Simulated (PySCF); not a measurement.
These are PySCF with B3LYP-D3(BJ)/def2-TZVP // BP86-D3(BJ)/def2-SVP values and carry that method's errors. Isolated molecules, 0 K electronic values unless said otherwise. One relaxed conformer stands for a flexible species; it need not be the lowest. B3LYP has the VWN-RPA correlation part, as in Gaussian. 

Reference species: [Zr(OCH3)4] (neutral, multiplicity 1).

```
Property               Result
-------------------  --------
HOMO–LUMO gap         7.17 eV
LUMO                 -0.12 eV
coordination number         4
```

Changed species: [Zr(OCH3)3(H)] (1 of 4 OCH3 replaced by H; the reference has 0 of 4 OCH3 replaced by H).

**Question.** What does the change do to the HOMO–LUMO gap, LUMO and coordination number?

**Answer.** the HOMO–LUMO gap decreases by 0.35 eV, to 6.82 eV; the LUMO falls by 0.29 eV, to -0.41 eV; the coordination number hardly moves.
